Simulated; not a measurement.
Molecule: C4H5FO2, net charge 0, singlet state. 
Geometry from a B3LYP-D3(BJ)/def2-TZVP optimisation:
```
C
O 1 1.2086
O 1 1.3430 2 123.75
C 3 1.4353 1 115.50 2 0.00
H 4 1.0861 3 105.43 1 180.00
H 4 1.0893 5 110.71 3 -119.49
H 4 1.0893 5 110.71 6 -121.01
C 1 1.4742 2 122.51 3 -180.00
C 8 1.3280 1 129.16 2 180.00
F 9 1.3311 8 124.89 1 0.00
H 8 1.0805 9 116.67 10 -180.00
H 9 1.0831 8 123.24 11 0.00
```
Charge 0, spin multiplicity 1.

Basis-set convergence of Hartree-Fock and CCSD correlation energies (hartree) with the program. Cores are frozen in the correlated levels unless marked. Spin-orbit coupling is left out. Non-relativistic.

```tsv
basis	functions	E(HF)	E(corr, CCSD)
cc-pVDZ	123	-403.55348	-1.11410
cc-pVTZ	280	-403.67633	-1.37630
cc-pVQZ	535	-403.70595	-1.46446
```

Extrapolating the two largest sets (X = 3 and 4) as X^-3: E(corr) = (64·(-1.46446) - 27·(-1.37630))/37 = -1.5288 Eh, an estimate of the basis-set limit. The largest set recovers 95.8 % of it, the smallest 72.9 %.
